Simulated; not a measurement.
Consider the ligand exchange at the Si–C bond: `BC[SiH](C)F` + `CCO` → `CCO[SiH](C)F` + `BC`.

Calculated with an electronic-structure code (gas phase, PBE0-D4/def2-TZVP geometries, no zero-point term in ΔE). CCSD(T)/CBS is the MP2 limit (def2-TZVPP, def2-QZVPP) plus CCSD(T) − MP2 in def2-TZVPP, frozen cores. This one scheme is used for every species. Each species was taken in one conformer, which may not be the lowest.

```
       species  HF/CBS(def2) energy (Eh)
 `BC[SiH](C)F`                -493.64477
         `CCO`                -154.15752
`CCO[SiH](C)F`                -582.37484
          `BC`                 -65.47172
```

(1) Work out ΔE.

Largest T1 diagnostic among the species: 0.011.

## Answers

(1) ΔE = (-582.37484) + (-65.47172) − (-493.64477) − (-154.15752) = -0.04427 Eh = -116.2 kJ/mol. CCSD(T)/CBS gives -95.0 kJ/mol.

From PBE to PBE0 (25 % exact exchange), in def2-TZVPP and without D4, ΔE moves by −4.1 kJ/mol. In def2-TZVPP, CCSD(T) changes the Hartree–Fock value by +19.7 kJ/mol (the triples alone add +2.7 kJ/mol) and MP2 changes it by +19.2 kJ/mol.

Wall-clock times of runs on species here: PBE0-D4/def2-TZVP vibrational analysis (2 runs), 38 to 63 s each. They ran on 2 threads (processor not recorded). Development build of the program.
